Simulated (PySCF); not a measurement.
Compound: C₇H₇N.
SMILES with atom numbers: `[CH2:1]=[CH:2][c:3]1[cH:4][cH:5][cH:6][cH:7][n:8]1` (hydrogens: H9, H10 on C1; H11 on C2; H12 on C4; H13 on C5; H14 on C6; H15 on C7)

Computed geometry: GFN2-xTB, gas phase.

Problem. What internal coordinates does the optimisation give?

Solution. 
```
  bond  length (pm)     order
 C1=C2        132.7    double
 C2–C3        145.9    single
 C3–C4        139.8  aromatic
 C4–C5        138.3  aromatic
 C5–C6        138.6  aromatic
 C6–C7        138.8  aromatic
 C7–N8        131.7  aromatic
 C3–N8        133.3  aromatic
 C1–H9        107.6    single
C1–H10        107.6    single
C2–H11        108.2    single
C4–H12        108.0    single
C5–H13        108.1    single
C6–H14        107.9    single
C7–H15        108.3    single
```

Orders are formal, as drawn. A selection of angles:
```
   angle  degrees
C1–C2–C3    123.4
C2–C3–C4    120.5
C2–C3–N8    117.9
C4–C3–N8    121.6
C3–C4–C5    119.1
C4–C5–C6    118.8
C5–C6–C7    117.9
C6–C7–N8    123.7
C3–N8–C7    118.8
```

Torsions: C1–C2–C3–C4 180° (antiperiplanar).

N8 (pyridine-type nitrogen) is bent (angle 118.8°). The 8 heavy atoms lie in one plane (0.001 Å rms). Of the pairs four or more bonds apart, N8···H9 is among the closest relative to their van der Waals radii: 2.50 Å, 91 % of the sum of Bondi's values. The 6-membered ring C3–C4–C5–C6–C7–N8 has internal angles of 117.9° to 123.7°; it is planar, 0.00 Å rms from its mean plane, widest ring torsion 0°. The C–C distances run from 1.327 Å (C1=C2, drawn double) to 1.459 Å (C2–C3, drawn single), a spread of 0.132 Å.

Point group: Cs (every atom within 0.08 Å of its image). Whether it is a minimum is left open (no frequencies). One conformer, not necessarily the lowest.

Timing: the B3LYP/pcJ-1 indirect spin-spin coupling run behind this (15 atoms in its input) needed 58 s of wall time on one thread (processor not recorded).
